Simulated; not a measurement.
These are PBE0-D3(BJ)/def2-SVP in values and carry that method's errors. No frequencies were computed at this level.

Input:
```yaml
crystal:
  periodic: [false, false, false]
  atoms:
    - { symbol: F, position_ang: [-0.163276, 2.555136, -0.133139] }
    - { symbol: B, position_ang: [-0.093512, 1.320197, -0.736734] }
    - { symbol: F, position_ang: [-0.120186, 1.456045, -2.10609] }
    - { symbol: N, position_ang: [-1.280303, 0.438048, -0.271266] }
    - { symbol: C, position_ang: [-2.572259, 0.688081, -0.436789] }
    - { symbol: C, position_ang: [-3.340184, -0.344722, 0.120433] }
    - { symbol: C, position_ang: [-2.456965, -1.259247, 0.646442] }
    - { symbol: C, position_ang: [-1.15428, -0.762225, 0.397374] }
    - { symbol: C, position_ang: [0.090668, -1.281852, 0.712245] }
    - { symbol: C, position_ang: [1.251346, -0.610262, 0.365115] }
    - { symbol: C, position_ang: [2.612825, -0.938382, 0.577978] }
    - { symbol: C, position_ang: [3.359011, 0.079034, 0.029727] }
    - { symbol: C, position_ang: [2.452112, 1.005902, -0.504462] }
    - { symbol: N, position_ang: [1.2071, 0.595235, -0.304626] }
    - { symbol: H, position_ang: [-2.900458, 1.578542, -0.937885] }
    - { symbol: H, position_ang: [-4.410908, -0.393714, 0.125441] }
    - { symbol: H, position_ang: [-2.683014, -2.177756, 1.151602] }
    - { symbol: H, position_ang: [0.156963, -2.223328, 1.236459] }
    - { symbol: H, position_ang: [2.966581, -1.820263, 1.075183] }
    - { symbol: H, position_ang: [4.427172, 0.165512, 0.005481] }
    - { symbol: H, position_ang: [2.65187, 1.929817, -1.012687] }
basis:
  gaussian: { orbitals: def2-svp }
hamiltonian:
  xc: pbe0
  dispersion: d3bj
relax:
  max_steps: 150
```

Output:

```
Functional definition: PBE0
2666 factors; integrals over basis functions are off by at most 3.1e-4 eV
mean field evaluation 1: about -18498.3258 eV, gradient 6.3e1 eV
mean field evaluation 2: about -18498.7118 eV, gradient 6.6e1 eV
mean field evaluation 4: about -18507.3686 eV, gradient 3.5e0 eV
mean field evaluation 8: about -18507.5696 eV, gradient 5.6e-1 eV
mean field evaluation 16: about -18507.5703 eV, gradient 2.6e-4 eV
mean field -18507.57027438 eV, -680.1406627017 hartree, gradient 1.7e-5 eV, S^2 0.000000; 0 other end points of the search recorded, 0 dependent functions left out
reference -18507.57030990 eV, -680.1406640071 hartree; 49, 49 occupied and 182, 182 virtual orbitals, 2666 factors
relax step   1: F+E_penalty+E_count = -18508.17511619 eV  Δ(F+E_penalty+E_count) = +0.000e0 eV  max|allowed force component| = 6.174e-1 eV/Å  Δτ_max = 0.0000 Å  (31 SCF iters, accepted)
these checks for a lower state are left out or cut short: starts, cluster_reference, orbital_swaps, neighbouring_geometries, increment
2666 factors; integrals over basis functions are off by at most 3.2e-4 eV
mean field -18507.62743740 eV, -680.1427634039 hartree, gradient 2.3e-5 eV, S^2 0.000000; 0 other end points of the search recorded, 0 dependent functions left out
reference -18507.62747314 eV, -680.1427647176 hartree; 49, 49 occupied and 182, 182 virtual orbitals, 2666 factors
relax step   2: F+E_penalty+E_count = -18508.23189011 eV  Δ(F+E_penalty+E_count) = -5.677e-2 eV  max|allowed force component| = 3.066e-1 eV/Å  Δτ_max = 0.0230 Å  (34 SCF iters, accepted)
these checks for a lower state are left out or cut short: starts, cluster_reference, orbital_swaps, neighbouring_geometries, increment
2666 factors; integrals over basis functions are off by at most 3.2e-4 eV
mean field evaluation 32: about -18507.6332 eV, gradient 2.3e-5 eV
mean field -18507.63323597 eV, -680.1429764976 hartree, gradient 2.3e-5 eV, S^2 0.000000; 0 other end points of the search recorded, 0 dependent functions left out
reference -18507.63327180 eV, -680.1429778142 hartree; 49, 49 occupied and 182, 182 virtual orbitals, 2666 factors
relax step   3: F+E_penalty+E_count = -18508.23735807 eV  Δ(F+E_penalty+E_count) = -5.468e-3 eV  max|allowed force component| = 1.077e-1 eV/Å  Δτ_max = 0.0102 Å  (35 SCF iters, accepted)
these checks for a lower state are left out or cut short: starts, cluster_reference, orbital_swaps, neighbouring_geometries, increment
2666 factors; integrals over basis functions are off by at most 3.2e-4 eV
mean field -18507.63360170 eV, -680.1429899377 hartree, gradient 9.7e-6 eV, S^2 0.000000; 0 other end points of the search recorded, 0 dependent functions left out
reference -18507.63363752 eV, -680.1429912543 hartree; 49, 49 occupied and 182, 182 virtual orbitals, 2666 factors
relax step   4: F+E_penalty+E_count = -18508.23761068 eV  Δ(F+E_penalty+E_count) = -2.526e-4 eV  max|allowed force component| = 1.551e-2 eV/Å  Δτ_max = 0.0038 Å  (27 SCF iters, accepted)
these checks for a lower state are left out or cut short: starts, cluster_reference, orbital_swaps, neighbouring_geometries, increment
2666 factors; integrals over basis functions are off by at most 3.2e-4 eV
mean field -18507.63360684 eV, -680.1429901268 hartree, gradient 8.6e-5 eV, S^2 0.000000; 0 other end points of the search recorded, 0 dependent functions left out
reference -18507.63364267 eV, -680.1429914434 hartree; 49, 49 occupied and 182, 182 virtual orbitals, 2666 factors
relax step   5: F+E_penalty+E_count = -18508.23762825 eV  Δ(F+E_penalty+E_count) = -1.756e-5 eV  max|allowed force component| = 2.278e-3 eV/Å  Δτ_max = 0.0008 Å  (23 SCF iters, accepted)
2666 factors; integrals over basis functions are off by at most 3.2e-4 eV
mean field -18507.63360684 eV, -680.1429901268 hartree, gradient 8.6e-5 eV, S^2 0.000000; 1 other end points of the search recorded, 0 dependent functions left out
reference -18507.63364267 eV, -680.1429914434 hartree; 49, 49 occupied and 182, 182 virtual orbitals, 2666 factors
Total energy: -18508.23766407 eV, -680.1651888206 hartree
Atom 0 at    -0.164375     2.569933    -0.132111 Å, force    -0.000096     0.001120     0.000979 eV/Å
Atom 1 at    -0.095074     1.342740    -0.750071 Å, force     0.000079    -0.000414     0.000308 eV/Å
Atom 2 at    -0.121020     1.460670    -2.120531 Å, force    -0.000037    -0.000615    -0.001376 eV/Å
Atom 3 at    -1.281654     0.437063    -0.270716 Å, force    -0.001490    -0.001188     0.000321 eV/Å
Atom 4 at    -2.579703     0.690507    -0.437812 Å, force     0.001525     0.000473     0.000213 eV/Å
Atom 5 at    -3.357620    -0.346407     0.121561 Å, force     0.000877     0.000650    -0.000603 eV/Å
Atom 6 at    -2.466333    -1.267730     0.650783 Å, force     0.000207    -0.001413     0.000276 eV/Å
Atom 7 at    -1.162517    -0.768166     0.400265 Å, force    -0.001298     0.001811    -0.000157 eV/Å
Atom 8 at     0.090836    -1.283268     0.712762 Å, force    -0.000076    -0.001425     0.000259 eV/Å
Atom 9 at     1.260426    -0.614883     0.367535 Å, force     0.001113     0.002278    -0.000569 eV/Å
Atom 10 at     2.623070    -0.945765     0.581952 Å, force     0.000179    -0.001359     0.000156 eV/Å
Atom 11 at     3.376575     0.079630     0.030497 Å, force    -0.000916     0.000655    -0.000473 eV/Å
Atom 12 at     2.459417     1.009335    -0.505904 Å, force    -0.001387    -0.000182     0.000445 eV/Å
Atom 13 at     1.208634     0.594628    -0.304334 Å, force     0.001429    -0.001084     0.000374 eV/Å
Atom 14 at    -2.907812     1.596187    -0.946897 Å, force    -0.001033     0.000702    -0.000377 eV/Å
Atom 15 at    -4.444356    -0.394602     0.126266 Å, force     0.000485    -0.001169     0.000589 eV/Å
Atom 16 at    -2.695522    -2.200342     1.163602 Å, force    -0.000819     0.000298    -0.000200 eV/Å
Atom 17 at     0.158230    -2.235562     1.242429 Å, force    -0.000022     0.000742    -0.000118 eV/Å
Atom 18 at     2.981689    -1.841225     1.086749 Å, force     0.000740     0.000455    -0.000127 eV/Å
Atom 19 at     4.460453     0.168771     0.005841 Å, force    -0.000392    -0.001294     0.000584 eV/Å
Atom 20 at     2.656959     1.948285    -1.022065 Å, force     0.000933     0.000959    -0.000504 eV/Å
Dipole moment:     0.052786    -0.745224     0.416957 e Å
```

Cost: around 2.4 core-minutes (rough).
